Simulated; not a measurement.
System: CHF, charge 0, singlet. This carbene's ground state is the singlet; no result for the triplet is given here. CHF (SMILES F[CH]).
B3LYP-D3(BJ)/def2-TZVP minimum from the program:
```xyz
3

C     -0.5669     0.4516    -0.0174
F      0.5297    -0.2636     0.0165
H     -1.3661    -0.3376    -0.0445
```
Charge 0, spin multiplicity 1.

Total energies in cc-pVTZ, 12 correlated electrons, 2 frozen orbitals. Radicals and triplets start from unrestricted determinants; spin-orbit coupling is neglected. Cores are frozen in correlated methods. No relativity. The restricted determinant of CHF ([CH]F, singlet) is unstable towards broken spin symmetry in at least one set run.

```
method    program  energy (Eh)  minus CCSDT(Q) (mEh)
--------  -------  -----------  --------------------
HF        unnamed   -137.81084                419.49
MP2       unnamed   -138.19815                 32.18
CCSD      unnamed   -138.21505                 15.29
CCSD(T)   unnamed   -138.22906                  1.28
CCSDT(Q)  unnamed   -138.23033                  0.00
```

Rough core times of the program's runs on a shared machine: CCSD(T) under 20 s, CCSDT(Q) 50 s.
